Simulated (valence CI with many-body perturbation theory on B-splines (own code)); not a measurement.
# Ac⁷⁶⁺: electric-dipole lines

Calculated by relativistic CI+MBPT: three valence electrons over a frozen Dirac-Fock core [Ne], a basis of 11 s, 11 p, 9 d, 7 f, 5 g, 2 h, 1 i functions for each j, with the one-electron correlation potential Σ1, the two-electron term Σ2, the three-electron term Σ3, Breit, model QED; selected CI, second order for the rest (own B-spline code, finite nucleus).

No measured spectrum was set against this ion. As an estimate, large intervals hold to a few tenths of a per cent, small ones and those within an open d or f shell to about a per cent.

Lines 51 to 100 of 258 in falling wavelength, among levels below 23050 × 10³ cm⁻¹, chosen from the strongest by gf and those to the six lowest levels. Wavelengths and rates use the calculated energies. Electric multipoles are in the length gauge, E1 and E2 with the static RPA response of the core. Weak lines are less certain than strong ones. Lines between different terms over intervals too small for the method are left out, as are lines whose strength nearly cancels. The highest levels of a list are the least certain.

Levels are named by their leading jj configuration (3d3/2^4 stands for four electrons in 3d with j = 3/2), which in mixed levels can hold well under half, so a name can repeat and another be missing. Letters in brackets count levels of one name in rising energy.

| λ vac (nm) | Upper | Lower | A (s⁻¹) | S (a.u.) |
| --- | --- | --- | --- | --- |
| 2.765 | (3s 3d3/2 3d5/2) J=3/2 [b] | (3s 3p3/2 3d3/2) J=1/2 [c] | 2.17e+11 | 9.07e-03 |
| 2.762 | (3s 3d3/2 3d5/2) J=7/2 [b] | (3s 3p3/2 3d3/2) J=5/2 [b] | 5.45e+11 | 4.54e-02 |
| 2.761 | (3s 3d3/2 3d5/2) J=5/2 [b] | (3s 3p3/2 3d3/2) J=5/2 [b] | 1.86e+11 | 1.16e-02 |
| 2.717 | (3s 3p1/2 3d5/2) J=3/2 | (3s 3p1/2 3p3/2) J=1/2 | 5.10e+11 | 2.02e-02 |
| 2.715 | (3p1/2 3p3/2 3d5/2) J=3/2 [a] | (3p1/2 3p3/2^2) J=3/2 | 3.19e+11 | 1.26e-02 |
| 2.706 | (3s 3p1/2 3d5/2) J=5/2 [a] | (3s 3p1/2 3p3/2) J=5/2 | 2.09e+10 | 1.23e-03 |
| 2.697 | (3s 3d3/2 3d5/2) J=1/2 | (3s 3p3/2 3d3/2) J=1/2 [c] | 5.84e+11 | 1.13e-02 |
| 2.679 | (3s 3d3/2 3d5/2) J=5/2 [b] | (3s 3p3/2 3d3/2) J=3/2 [b] | 3.64e+11 | 2.07e-02 |
| 2.653 | (3s 3p3/2 3d5/2) J=1/2 | (3s 3p3/2^2) J=1/2 | 8.04e+11 | 1.48e-02 |
| 2.651 | (3s 3p1/2 3d5/2) J=5/2 [b] | (3s 3p1/2 3p3/2) J=3/2 [b] | 4.07e+11 | 2.24e-02 |
| 2.638 | (3p1/2 3p3/2 3d5/2) J=3/2 [b] | (3s 3p3/2 3d3/2) J=1/2 [b] | 1.79e+11 | 6.49e-03 |
| 2.637 | (3s 3p3/2 3d5/2) J=5/2 [a] | (3s 3p3/2^2) J=5/2 | 5.33e+11 | 2.89e-02 |
| 2.633 | (3p1/2 3p3/2 3d5/2) J=5/2 [a] | (3p1/2 3p3/2^2) J=5/2 | 3.40e+11 | 1.84e-02 |
| 2.631 | (3p1/2 3p3/2 3d5/2) J=1/2 | (3s 3p3/2 3d3/2) J=1/2 [a] | 4.61e+11 | 8.29e-03 |
| 2.630 | (3s 3d3/2 3d5/2) J=3/2 [b] | (3s 3p3/2 3d3/2) J=3/2 [b] | 3.56e+11 | 1.28e-02 |
| 2.626 | (3s 3p1/2 3d5/2) J=3/2 | (3s 3p1/2 3p3/2) J=3/2 [b] | 1.42e+11 | 5.07e-03 |
| 2.625 | (3s 3d3/2 3d5/2) J=7/2 [a] | (3s 3p3/2 3d3/2) J=5/2 [a] | 6.90e+11 | 4.93e-02 |
| 2.620 | (3p1/2^2 3d5/2) J=5/2 | (3p1/2^2 3p3/2) J=3/2 | 3.33e+11 | 1.77e-02 |
| 2.608 | (3s 3p3/2 3d5/2) J=5/2 [b] | (3s 3p3/2^2) J=3/2 | 1.19e+12 | 6.25e-02 |
| 2.598 | (3s^2 3d5/2) J=5/2 | (3s^2 3p3/2) J=3/2 | 7.32e+11 | 3.80e-02 |
| 2.598 | (3p1/2 3p3/2 3d5/2) J=3/2 [b] | (3s 3p3/2 3d3/2) J=1/2 [a] | 3.21e+11 | 1.11e-02 |
| 2.595 | (3s 3p1/2 3d5/2) J=7/2 | (3s 3p1/2 3p3/2) J=5/2 | 5.45e+11 | 3.76e-02 |
| 2.593 | (3s 3d3/2 3d5/2) J=5/2 [a] | (3s 3p3/2 3d3/2) J=3/2 [a] | 5.79e+11 | 2.99e-02 |
| 2.592 | (3p1/2 3p3/2 3d5/2) J=5/2 [b] | (3p1/2 3p3/2^2) J=3/2 | 1.03e+12 | 5.30e-02 |
| 2.584 | (3s 3p3/2 3d5/2) J=7/2 [a] | (3s 3p3/2^2) J=5/2 | 7.96e+11 | 5.42e-02 |
| 2.573 | (3s 3p1/2 3d5/2) J=5/2 [a] | (3s 3p1/2 3p3/2) J=3/2 [a] | 6.70e+11 | 3.38e-02 |
| 2.571 | (3s 3p3/2 3d5/2) J=3/2 [b] | (3s 3p3/2^2) J=1/2 | 5.85e+11 | 1.97e-02 |
| 2.568 | (3s 3d3/2 3d5/2) J=3/2 [a] | (3s 3p3/2 3d3/2) J=1/2 [b] | 3.73e+11 | 1.25e-02 |
| 2.563 | (3p1/2 3p3/2 3d5/2) J=7/2 [b] | (3p1/2 3p3/2^2) J=5/2 | 8.26e+11 | 5.49e-02 |
| 2.546 | (3s 3d3/2 3d5/2) J=3/2 [a] | (3s 3p3/2 3d3/2) J=3/2 [a] | 1.66e+11 | 5.42e-03 |
| 2.530 | (3s 3d3/2 3d5/2) J=3/2 [a] | (3s 3p3/2 3d3/2) J=1/2 [a] | 1.89e+11 | 6.03e-03 |
| 2.528 | (3s 3p1/2 3d5/2) J=5/2 [b] | (3s 3p1/2 3p3/2) J=5/2 | 1.49e+11 | 7.12e-03 |
| 2.517 | (3s 3d3/2 3d5/2) J=9/2 | (3s 3p3/2 3d3/2) J=7/2 | 7.35e+11 | 5.78e-02 |
| 2.515 | (3p1/2^2 3d5/2) J=5/2 | (3s 3p1/2 3d3/2) J=3/2 [a] | 1.38e+11 | 6.52e-03 |
| 2.505 | (3s 3p1/2 3d5/2) J=3/2 | (3s 3p1/2 3p3/2) J=5/2 | 2.58e+10 | 8.01e-04 |
| 2.481 | (3s 3d3/2 3d5/2) J=5/2 [b] | (3s 3p3/2 3d3/2) J=5/2 [a] | 1.37e+11 | 6.17e-03 |
| 2.474 | (3s 3d3/2 3d5/2) J=7/2 [b] | (3s 3p3/2 3d3/2) J=7/2 | 1.33e+11 | 7.94e-03 |
| 2.451 | (3s 3p3/2 3d5/2) J=7/2 [b] | (3s 3p3/2^2) J=5/2 | 4.29e+11 | 2.50e-02 |
| 2.411 | (3s 3p1/2 3d5/2) J=5/2 [b] | (3s 3p1/2 3p3/2) J=3/2 [a] | 6.23e+09 | 2.59e-04 |
| 2.390 | (3s 3p1/2 3d5/2) J=3/2 | (3s 3p1/2 3p3/2) J=3/2 [a] | 7.92e+10 | 2.14e-03 |
| 1.867 | (3s^2 3p3/2) J=3/2 | (3s 3p1/2^2) J=1/2 | 4.00e+09 | 5.15e-05 |
| 1.697 | (3p1/2^2 3d3/2) J=3/2 | (3s^2 3p3/2) J=3/2 | 3.99e+08 | 3.85e-06 |
| 1.313 | (3p1/2^2 3d5/2) J=5/2 | (3s^2 3p3/2) J=3/2 | 1.00e+07 | 6.74e-08 |
| 1.146 | (3s 3p1/2 3p3/2) J=3/2 [a] | (3s^2 3p1/2) J=1/2 | 8.14e+10 | 2.42e-04 |
| 1.139 | (3s 3p3/2 3d5/2) J=5/2 [a] | (3s^2 3d5/2) J=5/2 | 1.92e+12 | 8.40e-03 |
| 1.138 | (3p1/2 3p3/2 3d5/2) J=7/2 [a] | (3s 3p1/2 3d5/2) J=5/2 [b] | 6.18e+11 | 3.60e-03 |
| 1.132 | (3s 3p3/2^2) J=5/2 | (3s^2 3p3/2) J=3/2 | 3.63e+12 | 1.56e-02 |
| 1.129 | (3s 3p3/2 3d5/2) J=7/2 [a] | (3s^2 3d5/2) J=5/2 | 4.20e+11 | 2.38e-03 |
| 1.128 | (3p1/2 3p3/2^2) J=3/2 | (3s 3p1/2 3p3/2) J=1/2 | 5.95e+12 | 1.69e-02 |
| 1.128 | (3p1/2 3p3/2 3d5/2) J=3/2 [a] | (3s 3p1/2 3d5/2) J=3/2 | 4.33e+12 | 1.23e-02 |

Cost: the calculation behind this took 65 s on one thread of Intel Xeon 6975P-C (Granite Rapids). The host was shared with other jobs, which can slow a run.
